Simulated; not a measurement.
Results of a calculation; reference values are marked as such.
Task: The mean radii <r> (bohr) of the occupied orbitals of an atom or ion are listed with their occupations. Level of theory: Dirac Kohn-Sham, LDA (Slater exchange, Perdew-Wang correlation), spin-unpolarised, spherical densities, point nucleus (a radial shooting solver on a logarithmic mesh with Libxc functionals).

orbital  occ.      <r>
1s1/2       2  0.01082
2s1/2       2  0.04453
2p1/2       2  0.03521
2p3/2       4  0.04758
3s1/2       2   0.1173
3p1/2       2   0.1092
3p3/2       4   0.1313
3d3/2       4   0.1122
3d5/2       6   0.1184
4s1/2       2   0.2523
4p1/2       2   0.2488
4p3/2       4   0.2900
4d3/2       4   0.2822
4d5/2       6   0.2935
4f5/2       6   0.2739
4f7/2       8   0.2792
5s1/2       2   0.5051
5p1/2       2   0.5173
5p3/2       4   0.6018
5d3/2       4   0.6469
5d5/2       6   0.6742
6s1/2       2    1.080
6p1/2       2    1.179
6p3/2       4    1.430
5f5/2       6   0.8521
5f7/2       8   0.8759
6d3/2       3    1.930

Name the element and its charge. Open shells, if any, fill j = l - 1/2 first.

Result: Z = 106, seaborgium, charge +3: Sg3+ in [Rn] 5f14 6d3. The 1s radius gives Z: for a bare nucleus <r> = (2 gamma + 1)/(2Z) with gamma = sqrt(1 - (Z/c)^2), 0.0107 bohr for Z = 106, and screening makes it slightly larger (0.01082 here). The occupations add up to 103, and the charge is Z minus that.

Timing: the calculation behind this took 0.25 s on one thread (processor not recorded).
